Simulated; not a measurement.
Consider the ligand exchange at a B–O bond: `BO[SiH](O)F` + `CC=N` → `BN=CC` + `O[SiH](O)F`.

Program: an electronic-structure code. Geometries: PBE0-D4/def2-TZVP. ΔE: electronic, gas phase. CCSD(T)/CBS adds triple-zeta CCSD(T) − MP2 to the extrapolated MP2 energy (def2 sets, frozen cores). This one scheme is used for every species. Functionals use def2-TZVPP. B3LYP here is the variant with VWN-RPA as its local correlation; programs differ in this. One conformer a species, not always the lowest.

CCSD(T)/CBS gives +0.12 eV.

Task: Another level gave 0.00 eV. Which?
A. B3LYP/def2-TZVPP
B. B2PLYP/def2-TZVPP
C. CCSD/def2-TZVPP
D. RPA@PBE/def2-TZVPP

Result: A. B3LYP 0.00, RPA@PBE/def2-TZVPP 0.23, CCSD/def2-TZVPP 0.17, B2PLYP 0.06 eV.

Largest T1 diagnostic among the species: 0.015.

From r2SCAN to r2SCAN0 (25 % exact exchange), in def2-TZVPP and without D4, ΔE moves by +0.06 eV. Leaving LDA and LC-ωPBE aside and taking each functional with its dispersion term where it has one, the values, not all of them listed here, spread over 0.26 eV, from PBE-D4 to BHLYP-D4. LDA lies −0.13 eV from PBE without D4. In def2-TZVPP, CCSD(T) changes the Hartree–Fock value by −0.21 eV (the triples alone add −0.03 eV) and MP2 changes it by −0.23 eV.

CCSD(T)/CBS has its own doubt, a few kJ/mol and more with outer-core shells, so smaller differences from it don't rank the levels.

Wall-clock times of runs on species here (7 to 10 atoms): PBE-D4/def2-TZVPP single point (4 runs), 1.1 to 2.9 s each; BHLYP-D4/def2-TZVPP single point (4 runs), 1.1 to 3.3 s each; PBE0-D4/def2-TZVP relaxation (4 runs), 16 to 66 s each; PBE0-D4/def2-TZVP vibrational analysis (4 runs), 29 s to 2.1 min each. They ran on 2 threads of Arm Neoverse V2 (where recorded). Some hosts were shared with other jobs. The program was a development build.
